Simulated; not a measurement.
Reactions of CH₈BNSi, SMILES `BN(C)[SiH3]`.

Program: an electronic-structure code. Geometries: PBE0-D4/def2-TZVP. ΔE: electronic, gas phase. CCSD(T)/CBS is the MP2 limit (def2-TZVPP, def2-QZVPP) plus CCSD(T) − MP2 in def2-TZVPP, frozen cores. This one scheme is used for every species. DFT in def2-TZVPP. B3LYP here is the variant with VWN-RPA as its local correlation; programs differ in this. No spin–orbit coupling; open shells (•) take unrestricted orbitals. Elements past krypton have def2 core potentials. For Br, Sb outer-core shells are correlated without core-valence functions, which leaves a few kJ/mol of doubt a bond. Scalar relativity is left out up to krypton. One conformer a species, not always the lowest.

```
                                                reaction  B2PLYP (eV)  PBE0-D4 (eV)  B3LYP-D4 (eV)  r2SCAN-D4 (eV)  CCSD(T)/CBS(def2) (eV)
                             `BN(C)[SiH3]` → `CNB[SiH3]`         0.50          0.37           0.48            0.43                    0.51
          `BN(C)[SiH3]` → `BN[SiH3]` + `[CH2]` (triplet)         4.07          4.15           4.12            3.93                    4.17
                    `BN(C)[SiH3]` → `B[N]C`• + `[SiH3]`•         4.37          4.27           4.24            4.08                    4.67
     `BN(C)[SiH3]` + `OB(O)Br` → `OB(Br)O[SiH3]` + `BNC`        -0.61         -0.55          -0.61           -0.60                   -0.58
                             `BN(C)[SiH3]` → `CB[SiH2]N`         0.90          0.78           0.89            0.79                    0.87
`BN(C)[SiH3]` + `[SH][SbH2]` → `C[S][SbH2]` + `BN[SiH3]`        -0.19         -0.18          -0.17           -0.19                   -0.19
                `BN(C)[SiH3]` → `[CH3]`• + `B[N][SiH3]`•         3.72          3.78           3.61            3.44                    3.99
                        `BN(C)[SiH3]` → `BNC` + `[SiH2]`         2.74          2.85           2.74            2.97                    2.82
                             `BN(C)[SiH3]` → `BCN[SiH3]`         1.53          1.48           1.51            1.50                    1.53
     `BN(C)[SiH3]` + `C#COCF` → `BC(F)OC#C` + `CN[SiH3]`         1.68          1.68           1.67            1.69                    1.68
```

Largest T1 diagnostic: 0.026, for `B[N][SiH3]`•, so its coupled-cluster energy is less sure.

Wall-clock times of runs on species here (3 to 12 atoms): PBE0-D4/def2-TZVPP single point (19 runs), 0.25 to 6 s each on 2 to 4 threads; r2SCAN-D4/def2-TZVPP single point (19 runs), 0.55 to 9 s each on 2 to 4 threads; PBE0-D4/def2-TZVP relaxation (19 runs), 1.3 s to 2.5 min each on 2 to 4 threads, plus one NVIDIA H100 GPU for one of the runs; PBE0-D4/def2-TZVP vibrational analysis (18 runs), 0.9 s to 3.8 min each on 2 to 4 threads, plus one NVIDIA H100 GPU for one of the runs. They ran on various AMD EPYC, Arm Neoverse and Intel Xeon processors (where recorded). Some hosts and some GPUs were shared, so the times are rough. The program was a development build.
